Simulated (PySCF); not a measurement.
B(F)(Me)2(NH3) (C₂H₉BFN), SMILES CB(C)F.N (of its parts, which are bonded in the computed structure), neutral, multiplicity 1.

The structure is a stationary point at B3LYP-D3(BJ)/def2-SVP.

Calculation: PySCF with PBE/def2-TZVP.

Gas-phase values at a fixed geometry.

### Question
Estimate the frontier levels, gap, dipole moment and polarisability. (An estimate is asked for; the answer gives what the named calculation found.)

### Answer

```yaml
highest_occupied_level: -5.97 eV
lowest_empty_level: -0.81 eV
orbital_gap: 5.16 eV
dipole_moment: 5.00 D
quadrupole, principal values (traceless, Buckingham form, about the centre of nuclear charge): -6.20, -4.13, 10.33 D·Å
mean_static_polarisability: 54.2 bohr³ (8.03 Å³)
polarisability_principal_values: 49.5, 56.0, 57.1 bohr³
```
